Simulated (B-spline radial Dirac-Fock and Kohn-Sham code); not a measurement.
Bk⁶⁺: non-radiative channels of the N7 vacancy

System: Bk⁶⁺, configuration 1s2 2s2 2p6 3s2 3p6 3d10 4s2 4p6 4d10 4f14 5s2 5p6 5d10 5f5 6s2 6p6.

The computed values come from an atomic code on a B-spline grid: one-electron (LDA, Dirac) transition rates at Dirac-Fock energies. Kinetic energies are configuration averages from the vacuum level; the two-hole energies are estimated from single-hole states.

| transition | kinetic energy (eV) | width (meV) | share (%) |
| --- | --- | --- | --- |
| N7-O2P1 | 12.07 | 1.90 | 0.4 |
| N7-O3O5 | 13.69 | 136 | 31.2 |
| N7-O2O7 | 61.53 | 28.6 | 6.6 |
| N7-O3P1 | 90.84 | 5.08 | 1.2 |
| N7-O3P2 | 119.4 | 1.85 | 0.4 |
| N7-O4O5 | 130.2 | 11.5 | 2.7 |
| N7-O3P3 | 137.6 | 4.70 | 1.1 |
| N7-O3O6 | 138.7 | 6.52 | 1.5 |
| N7-O3O7 | 140.7 | 51.3 | 11.8 |
| N7-O5O5 | 142.7 | 6.97 | 1.6 |
| N7-O4P3 | 255.1 | 2.41 | 0.6 |
| N7-O4O7 | 258.6 | 45.1 | 10.4 |
| N7-O5P3 | 267.2 | 5.17 | 1.2 |
| N7-O5O6 | 269.0 | 4.76 | 1.1 |
| N7-O5O7 | 271.4 | 60.8 | 14.0 |
| N7-O7P1 | 347.4 | 6.14 | 1.4 |
| N7-O7P2 | 375.9 | 5.62 | 1.3 |
| N7-O7P3 | 393.7 | 9.48 | 2.2 |
| N7-O6O7 | 396.2 | 15.5 | 3.6 |
| N7-O7O7 | 398.1 | 16.4 | 3.8 |

The listed channels hold 98 % of the non-radiative rate. Summed by principal shells, of 0.435 eV in all: NOO 88.8 %, NOP 11.0 %.
